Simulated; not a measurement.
The numbers below are computed, except where a source is named.
Isoelectronic series with 36 electrons, each ion in its NIST ground configuration. Code: a radial shooting solver on a logarithmic mesh with Libxc functionals. Model: scalar-relativistic Kohn-Sham, r2SCAN, spin-polarised, spherical densities, finite nucleus; meta-GGA in the generalised Kohn-Sham scheme; Fermi nuclear charge, rms radius of each element as measured or else 0.836 A^(1/3) + 0.57 fm. Total energies (hartree) and orbital eigenvalues (hartree):

| ion | configuration | E (hartree) | 4p | 4s | 3d | 3p |
|---|---|---|---|---|---|---|
| Ac53+ | [Kr] | -23575.3577 | -121.5609 | -133.8256 | -220.9618 | -250.1268 |
| Pu58+ | [Kr] | -26863.5721 | -143.3118 | -158.7313 | -258.1860 | -291.9660 |
| Es63+ | [Kr] | -30449.8083 | -167.0027 | -186.4190 | -298.3419 | -337.4350 |
| Rf68+ | [Kr] | -34361.0656 | -192.6915 | -217.1675 | -341.4537 | -386.6607 |

Estimate the row of Mt73+ ([Kr]).

Answer. E (hartree) -38635.6817; 4p -220.4410; 4s -251.3551; 3d -387.5449; 3p -439.7797.

Time and hardware: 5 timed runs behind this took 0.2 to 0.22 s of wall time each (median 0.21 s), on one thread (processor not recorded).
